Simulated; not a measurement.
Reactions of `N#C[CH2][AlH2]`.

Isolated molecules relaxed with PBE0-D4/def2-TZVP; ΔE leaves out vibrations. CBS: MP2 limit from def2 TZ/QZ plus the TZ coupled-cluster correction, frozen cores. This one scheme is used for every species, atoms too. DFT in def2-TZVPP. Open shells (•) are unrestricted, without spin–orbit coupling. Spin–orbit coupling would lower the free atoms: a little for Al, C. For Ge, Se outer-core shells are correlated without core-valence functions, so the limit isn't a true one: a few kJ/mol of doubt a bond, and 10 to 20 or more in all where bonds break to atoms. Scalar relativity is left out up to krypton. One conformer a species, not always the lowest. Close contacts that the SMILES don't draw, and that count in the energies: H···Al 1.99 Å in `[AlH2][CH]1[SiH2]B1[SiH3]`.

```json
{"reaction": "`N#C[CH2][AlH2]` + `BO` → `BO[CH2][AlH2]` + `C#N`", "MP2/CBS(def2) (kcal/mol)": "29.1", "B2PLYP (kcal/mol)": "27.0", "CCSD(T)/CBS(def2) (kcal/mol)": "26.7"}
{"reaction": "`N#C[CH2][AlH2]` + H₂Se → `N#CC[SeH]` + `[AlH3]`", "MP2/CBS(def2) (kcal/mol)": "17.5", "B2PLYP (kcal/mol)": "17.3", "CCSD(T)/CBS(def2) (kcal/mol)": "17.4"}
{"reaction": "`N#C[CH2][AlH2]` → Al• + 2 C• + 4 H• + N•", "MP2/CBS(def2) (kcal/mol)": "732.0", "B2PLYP (kcal/mol)": "712.8", "CCSD(T)/CBS(def2) (kcal/mol)": "716.0"}
{"reaction": "`N#C[CH2][AlH2]` + `[SiH3]B1C[SiH2]1` → `[AlH2][CH]1[SiH2]B1[SiH3]` + acetonitrile", "MP2/CBS(def2) (kcal/mol)": "-22.0", "B2PLYP (kcal/mol)": "-19.4", "CCSD(T)/CBS(def2) (kcal/mol)": "-21.5"}
{"reaction": "`N#C[CH2][AlH2]` + `[F][GeH3]` → `[F][GeH2][AlH2]` + acetonitrile", "MP2/CBS(def2) (kcal/mol)": "-2.2", "B2PLYP (kcal/mol)": "-3.9", "CCSD(T)/CBS(def2) (kcal/mol)": "-4.1"}
{"reaction": "`N#C[CH2][AlH2]` + `C[CH2][GeH3]` → `C[CH]([GeH3])C#N` + `[CH3][AlH2]`", "MP2/CBS(def2) (kcal/mol)": "0.1", "B2PLYP (kcal/mol)": "0.9", "CCSD(T)/CBS(def2) (kcal/mol)": "0.4"}
{"reaction": "`N#C[CH2][AlH2]` + dimethylamine → `CN(C)[CH2][AlH2]` + `C#N`", "MP2/CBS(def2) (kcal/mol)": "18.0", "B2PLYP (kcal/mol)": "19.7", "CCSD(T)/CBS(def2) (kcal/mol)": "17.4"}
{"reaction": "`N#C[CH2][AlH2]` + `C[SeH]` → `C[Se]CC#N` + `[AlH3]`", "MP2/CBS(def2) (kcal/mol)": "12.5", "B2PLYP (kcal/mol)": "13.6", "CCSD(T)/CBS(def2) (kcal/mol)": "12.9"}
{"reaction": "`N#C[CH2][AlH2]` + `FBF` → `N#CB(F)F` + `[CH3][AlH2]`", "MP2/CBS(def2) (kcal/mol)": "-5.1", "B2PLYP (kcal/mol)": "-5.9", "CCSD(T)/CBS(def2) (kcal/mol)": "-5.9"}
{"reaction": "`N#C[CH2][AlH2]` + `N[SiH3]` → `[AlH2][NH][SiH3]` + acetonitrile", "MP2/CBS(def2) (kcal/mol)": "-25.3", "B2PLYP (kcal/mol)": "-25.6", "CCSD(T)/CBS(def2) (kcal/mol)": "-25.5"}
```

Largest T1 diagnostic: 0.018, for Al•.

Wall-clock times of runs on species here (3 to 15 atoms): PBE0-D4/def2-TZVPP single point (23 runs), 0.3 to 5 s each; PBE0-D4/def2-TZVP relaxation (23 runs), 1.1 to 70 s each; CCSD(T)/def2-TZVPP single point (23 runs), 0.6 s to 7.1 min each; PBE0-D4/def2-TZVP vibrational analysis (21 runs), 3.6 s to 5.3 min each. They ran on 2 to 4 threads of various AMD EPYC, Arm Neoverse and Intel Xeon processors (where recorded). Some hosts were shared, so the times are rough. The program was a development build.
